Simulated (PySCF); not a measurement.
`Brc1cccc[o+]1`, [C₅H₄BrO]+, charge +1

Geometry:
```
atom   x (Å)   y (Å)   z (Å)
 Br1   3.058  -0.852  -0.554
  C2   1.320  -0.383  -0.242
  C3   0.880   0.911   0.001
  C4  -0.479   1.108   0.220
  C5  -1.363   0.016   0.194
  C6  -0.841  -1.224  -0.052
  O7   0.462  -1.385  -0.259
  H8   1.598   1.733   0.014
  H9  -0.857   2.116   0.413
 H10  -2.435   0.131   0.361
 H11  -1.390  -2.167  -0.105
```

Total charge +1.

The calculation used UKS PBE0/def2-SVP four-point reorganisation energy, gas phase (PySCF). Geometry: PBE0/def2-SVP.

The calculation is non-relativistic, which matters for the atoms heavier than Zn.

What is the inner reorganisation energy for electron transfer, with the electron affinity?

λ = 0.168 (surface of the reduced species) + 0.168 (surface of the starting species) = 0.336 eV. The electron affinity is 6.04 eV vertical and 6.20 eV adiabatic without zero-point energy; at the relaxed geometry of the reduced species the two energies differ by 6.37 eV. Largest bond changes: C6–O7 1.328 → 1.373 Å, Br1–C2 1.827 → 1.866 Å, O7–C2 1.320 → 1.357 Å, C2–C3 1.389 → 1.362 Å, C3–C4 1.391 → 1.417 Å. ⟨S²⟩ of the relaxed reduced species 0.787.

Timing: the PySCF run behind this (11 atoms in its input) took 5 s of wall time on one thread of Intel Xeon Platinum 8488C, with a peak memory of 0.64 GiB. The host was shared with other jobs, which can slow a run.
